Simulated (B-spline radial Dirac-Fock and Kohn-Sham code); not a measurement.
## Levels of muonic ²⁵²Es

Nucleus: ²⁵²Es, uniformly charged sphere, rms radius 5.8505 fm (empirical formula).

The run's input, task.json:

```json
{"items": [{
  "Z": 99,
  "q": 0,
  "cfg": [[1, 0, 2], [2, 0, 2], [2, 1, 6], [3, 0, 2], [3, 1, 6], [3, 2, 10], [4, 0, 2], [4, 1, 6], [4, 2, 10], [4, 3, 14], [5, 0, 2], [5, 1, 6], [5, 2, 10], [5, 3, 11], [6, 0, 2], [6, 1, 6], [7, 0, 2]],
  "A": 252,
  "rrms": 5.8505,
  "do": "muonic",
  "nuclei": [[252, 252.082979, 5.8505, "empirical formula", "sphere"]]
}]}
```

Run with: `python xray2_run.py task.json out`

Method: the Dirac equation of a negative muon with reduced mass in the field of a spherical finite nucleus, with the Uehling potential to all orders; nuclear polarisation, deformation, hyperfine structure, self-energy, higher-order vacuum polarisation, relativistic recoil and electron screening are left out. Computed with an atomic code on a B-spline grid. For strongly deformed nuclei the low levels mix with nuclear rotations, which this model lacks.

```tsv
level	binding (keV)	point nucleus, no QED (keV)	vacuum polarisation (keV)	⟨r⟩ (fm)
1s1/2	13440	32590	81.615	7.8
2s1/2	4889	8488	26.587	21.5
2p1/2	6822	8488	46.361	13.2
2p3/2	6553	7131	43.086	13.9
3s1/2	2458	3611	10.936	43.1
3p1/2	3063	3611	16.045	32.3
3p3/2	2996	3206	15.396	33.0
3d3/2	3204	3206	17.531	25.4
3d5/2	3117	3108	16.135	26.5
4d3/2	1795	1798	7.694	51.6
4d5/2	1759	1756	7.190	52.8
4f5/2	1763	1756	6.461	44.9
4f7/2	1743	1737	6.203	45.7
5f5/2	1127	1124	3.303	79.0
5f7/2	1117	1114	3.178	80.0
5g7/2	1117	1114	2.793	69.7
5g9/2	1111	1108	2.734	70.3
6g7/2	775.6	774.0	1.564	111.7
6g9/2	772.1	770.6	1.532	112.4
6h9/2	771.9	770.6	1.328	99.5
6h11/2	769.7	768.4	1.311	100.0
```

Question: By how much does the finite nuclear size lower the 1s binding energy?

Answer: By 19230 keV, 59.01 % of the point-nucleus value (point value plus vacuum polarisation less the binding energy). The 1s orbit has ⟨r⟩ = 7.8 fm.
